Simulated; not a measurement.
Program: an electronic-structure code.

input.yaml

```yaml
crystal:
  periodic: [false, false, false]
  atoms:
    - { symbol: Ti, position_ang: [-0.208847, 0.380638, -0.134758] }
    - { symbol: O, position_ang: [-0.067925, 0.130345, 1.620961] }
    - { symbol: H, position_ang: [-0.667194, -0.160592, 2.330861] }
    - { symbol: F, position_ang: [1.384232, 0.685211, -0.79324] }
    - { symbol: F, position_ang: [-1.265693, 1.741786, -0.453882] }
    - { symbol: F, position_ang: [-0.927904, -1.03248, -0.878556] }
    - { symbol: H, position_ang: [1.477204, -2.770034, 1.772245] }
    - { symbol: H, position_ang: [1.209128, -2.051173, 1.829271] }
basis:
  gaussian: { orbitals: def2-SVP }
hamiltonian:
  xc: pbe
  dispersion: d4
neb:
  order_check: false
  images: 7
  f_tol: 0.05
  max_iterations: 8
  final_atoms:
    - { symbol: Ti, position: [0.02754689, -0.38140306, -0.16495739] }
    - { symbol: O, position: [0.57606548, -0.05992825, 2.01037605] }
    - { symbol: H, position: [-0.25002439, 0.27389081, 2.41484861] }
    - { symbol: F, position: [1.47343361, 0.51381435, -0.57064694] }
    - { symbol: F, position: [-1.39621847, 0.49439226, 0.42501249] }
    - { symbol: F, position: [-0.52391961, -1.02219567, -1.69378171] }
    - { symbol: H, position: [0.31504389, -1.94558787, 0.47888255] }
    - { symbol: H, position: [0.71107359, -0.94928158, 2.39316833] }
  initial_path: idpp
```

Launched with:

```bash
$ dft run input.yaml --threads 2 --pin off --max-ram 3072MiB --backend cpu --events-out ev --progress --plain --runs-dir out
```

Task: What happens when this is run?

Result: The program refused the input.

```
Error: 8 input errors — fix all and re-run
  1. invalid value for `neb.final_atoms`: atom 0 takes position alone, and under basis.gaussian position_ang alone
  2. invalid value for `neb.final_atoms`: atom 1 takes position alone, and under basis.gaussian position_ang alone
  3. invalid value for `neb.final_atoms`: atom 2 takes position alone, and under basis.gaussian position_ang alone
  4. invalid value for `neb.final_atoms`: atom 3 takes position alone, and under basis.gaussian position_ang alone
  5. invalid value for `neb.final_atoms`: atom 4 takes position alone, and under basis.gaussian position_ang alone
  6. invalid value for `neb.final_atoms`: atom 5 takes position alone, and under basis.gaussian position_ang alone
  7. invalid value for `neb.final_atoms`: atom 6 takes position alone, and under basis.gaussian position_ang alone
  8. invalid value for `neb.final_atoms`: atom 7 takes position alone, and under basis.gaussian position_ang alone
```

Timing: the PBE-D4/def2-SVP path search behind this (8 atoms in its input) lasted 0.03 s of wall time on 2 threads of Arm Neoverse V1. The host was shared, so the time is rough. The program was a development build.
